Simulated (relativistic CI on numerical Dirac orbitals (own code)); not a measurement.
# Radial parameters of Po LIII

Method of calculation: Dirac-Coulomb-Breit CI, separate exchange-only KLI orbitals for each configuration, model QED, unscaled Slater integrals (own radial code, finite nucleus).

Slater integrals F^k, G^k are unscaled and averaged over j, outside the closed core [Ar] 3d10; ζ comes from projecting the Hamiltonian with its Breit term on Σ l·s of the shell.

- 4s²4p²: F^2(4p,4p) = 298350, ζ(4p) = 1.0309e+06 cm⁻¹; <r>(4p) = 0.3384, <r^2>(4p) = 0.13 (bohr units).
- 4s4p³: F^2(4p,4p) = 298330, G^1(4s,4p) = 390360, ζ(4p) = 1.0304e+06 cm⁻¹; <r>(4s) = 0.3289, <r^2>(4s) = 0.1219, <r>(4p) = 0.3385, <r^2>(4p) = 0.13 (bohr units).
- 4s²4p4d: ζ(4p) = 1.032e+06, F^2(4p,4d) = 295210, G^1(4p,4d) = 361670, G^3(4p,4d) = 232910, ζ(4d) = 128850 cm⁻¹; <r>(4p) = 0.3385, <r^2>(4p) = 0.1301, <r>(4d) = 0.3349, <r^2>(4d) = 0.1284 (bohr units).

Averages of the first 10 configurations, taken without configuration mixing, which lowers the lowest level and can move excited configurations by several eV; other configurations of the list can lie among them:

```csv
Configuration,Parity,States,Average energy above the lowest level (eV)
4s²4p²,even,15,256.1
4s4p³,odd,40,511.2
4s²4p4d,odd,60,540.1
4p⁴,even,15,779.6
4s²4d²,even,45,828.0
4s²4p4f,even,84,773.4
4s4p²4d,even,300,789.4
4s4p²4f,odd,420,1022.9
4s²4f²,even,91,1292.3
4p²4d²,even,675,1328.1
```

Timing: the run behind this took 1.9 s on one thread (processor not recorded).
